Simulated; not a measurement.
Calculated with an electronic-structure code (gas phase, PBE0-D4/def2-TZVP geometries, no zero-point term in ΔE). CCSD(T)/CBS is the MP2 limit (def2-TZVPP, def2-QZVPP) plus CCSD(T) − MP2 in def2-TZVPP, frozen cores. This one scheme is used for every species. DFT in def2-TZVPP. B3LYP here is the variant with VWN-RPA as its local correlation; programs differ in this. Scalar relativity is left out up to krypton. One conformer a species, not always the lowest.

Consider the ligand exchange at a Zn–C bond: `[NH2][Zn][CH2]C=O` + CH₃OH → `C[O][Zn][NH2]` + acetaldehyde.

`[NH2][Zn][CH2]C=O`:

Cartesian coordinates in Å:
```
N -1.400 -0.156 -2.231
Zn -0.655 -0.100 -0.578
C 0.019 -0.152 1.255
C 1.445 0.213 1.240
O 2.365 -0.560 1.126
H -1.830 0.679 -2.602
H -0.891 -0.610 -2.975
H -0.575 0.556 1.838
H -0.126 -1.175 1.610
H 1.648 1.306 1.317
```

CH₃OH:

```xyz
6

C     0.309    0.145   -0.101
O    -0.921   -0.524   -0.255
H     0.762    0.213   -1.091
H     1.002   -0.400    0.553
H     0.186    1.163    0.288
H    -1.338   -0.597    0.605
```

`C[O][Zn][NH2]`:

Cartesian coordinates in Å:
```
C -0.785 -1.630 0.708
O -0.358 -1.036 -0.483
Zn 0.340 0.581 -0.652
N 1.069 2.179 -1.083
H 0.025 -1.748 1.442
H -1.168 -2.633 0.484
H -1.596 -1.073 1.197
H 1.983 2.369 -0.695
H 0.489 2.990 -0.917
```

`CC=O`:

Z-matrix (Å, degrees):
```
C
C 1 1.494
H 1 1.089 2 111.0
H 1 1.095 2 109.4 3 121.8
H 1 1.095 2 109.4 3 -121.8
O 2 1.200 1 124.8 3 -0.1
H 2 1.113 1 115.0 3 179.9
```

```csv
level,ΔE (kJ/mol),difference from CCSD(T)/CBS
PBE-D4,-19.6,7.1
r2SCAN-D4,-24.8,1.9
PBE0-D4,-18.4,8.3
B3LYP-D4,-26.6,0.1
ωB97X-V,-28.2,-1.5
ωB97M-V,-23.1,3.6
B2PLYP,-28.9,-2.2
PBE,-20.8,5.9
r2SCAN,-25.1,1.6
PBE0,-19.5,7.2
B3LYP,-28.6,-1.9
HF/def2-TZVPP,-37.5,-10.8
MP2/def2-TZVPP,-22.9,3.8
SCS-MP2/def2-TZVPP,-29.2,-2.5
CCSD/def2-TZVPP,-28.0,-1.3
CCSD(T)/def2-TZVPP,-25.7,1.0
HF/def2-QZVPP,-40.5,-13.8
MP2/def2-QZVPP,-24.5,2.2
SCS-MP2/def2-QZVPP,-30.6,-3.9
HF/CBS(def2),-40.9,-14.2
MP2/CBS(def2),-23.9,2.8
CCSD/CBS(def2),-29.0,-2.3
CCSD(T)/CBS,-26.7,0
```

Largest T1 diagnostic among the species: 0.016.

In def2-TZVPP, CCSD(T) changes the Hartree–Fock value by +11.7 kJ/mol (the triples alone add +2.3 kJ/mol) and MP2 changes it by +14.6 kJ/mol.

CCSD(T)/CBS has its own doubt, a few kJ/mol, so smaller differences from it don't rank the levels.

Wall times of runs on species here (6 to 10 atoms): PBE0-D4/def2-TZVPP single point (4 runs), 0.75 to 2.8 s each on 2 to 4 threads; B3LYP-D4/def2-TZVPP single point (4 runs), 1 to 4.3 s each on 2 to 4 threads; B97M-V/def2-TZVPP single point (3 runs), 2.2 to 4.3 s each on 2 to 4 threads; wB97M-V/def2-TZVPP single point (4 runs), 2.9 to 9 s each on 2 to 4 threads; PBE0-D4/def2-TZVP relaxation (4 runs), 6 to 46 s each on 2 to 4 threads; CCSD(T)/def2-QZVPP single point, 87 s on 2 threads. They ran on various AMD EPYC and Arm Neoverse processors (where recorded). Some hosts were shared with other jobs. The program was a development build.
